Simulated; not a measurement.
# A basis-limit estimate, worked out

An elementary step of CH$_{6}$F$_{2}$OSi, singlet (SiH₂F₂ ([F][SiH2][F]) + CH₄O ([CH3][OH]) → CH₄F₂OSi ([CH3][O][SiH]([F])[F]) + H₂; bonds formed: Si1–O7, H2–H6; bonds broken: Si1–H2, H6–O7). “Start” is the structure reached by relaxing down from the saddle towards the reactants; PBE0-D4/def2-TZVP structures. The saddle:

```
11
angstrom
Si -0.4901 0.7027 -1.0085
H 1.1739 0.9238 -1.3673
F -0.5884 -0.3614 -2.1929
F -1.8790 0.3481 -0.2508
H -0.7671 2.1178 -1.3150
H 1.2668 0.3771 -0.3556
O 0.4693 0.1637 0.3955
C 0.2490 -0.8811 1.3478
H 0.5101 -1.8461 0.9121
H 0.8628 -0.6794 2.2244
H -0.8069 -0.8652 1.6105
```

Basis: def2-TZVPP and def2-QZVPP; cores frozen in the correlated methods.

Energies in eV:

| quantity | saddle | start |
| --- | --- | --- |
| Hartree–Fock, triple zeta (X = 3) | -16442.23018 | -16444.16101 |
| Hartree–Fock, quadruple zeta (X = 4) | -16442.91398 | -16444.84136 |
| MP2 correlation, X = 3 | -29.29180 | -28.68905 |
| MP2 correlation, X = 4 | -31.77673 | -31.15922 |
| CCSD(T) correlation, X = 3 | -31.00582 | -30.46092 |

Task: Work out the barrier at the basis limit: extrapolate Hartree–Fock as E(X) = E∞ + A exp(−7.88 √X) and the MP2 correlation as E(X) = E∞ + B X^−2.97 (the exponents that Neese and Valeev fitted for def2-TZVPP and QZVPP), then add CCSD(T) − MP2 in triple zeta.

Result: Each step is linear, so take the differences first (saddle − start): Hartree–Fock 1.93083 (X = 3) and 1.92738 (X = 4); MP2 correlation -0.60275 and -0.61751; CCSD(T) correlation -0.54490.
Two points give E∞ = E(4) + w [E(4) − E(3)], with w = 1/(exp(7.88 (2 − √3)) − 1) = 0.1377 for Hartree–Fock and w = 1/((4/3)^2.97 − 1) = 0.7407 for the correlation.
Hartree–Fock: 1.92738 + 0.1377 × (-0.00345) = 1.9269 eV.
MP2 correlation: -0.61751 + 0.7407 × (-0.01476) = -0.6284 eV.
CCSD(T) − MP2: -0.54490 − (-0.60275) = 0.0578 eV.
Sum: 1.9269 + (-0.6284) + 0.0578 = 1.3563 eV, or 31.28 kcal/mol. Plain CCSD(T) in triple zeta gives 1.3859 eV, so the larger basis shifts the result by -0.0296 eV.

T1 diagnostic: at most 0.012.

Labels in which every atom is bracketed show which atoms are joined, not bond orders.

For scale, one of the runs: CCSD(T)/def2-TZVPP, 250 basis functions, launched by `dft run in.yaml --threads 8 --pin off --events-out ev --progress --plain --max-ram 19148MiB`. Hardware: 8 CPU threads of an Intel Xeon 6975P-C, shared host. Wall time 29 s; peak host memory 6 GiB.
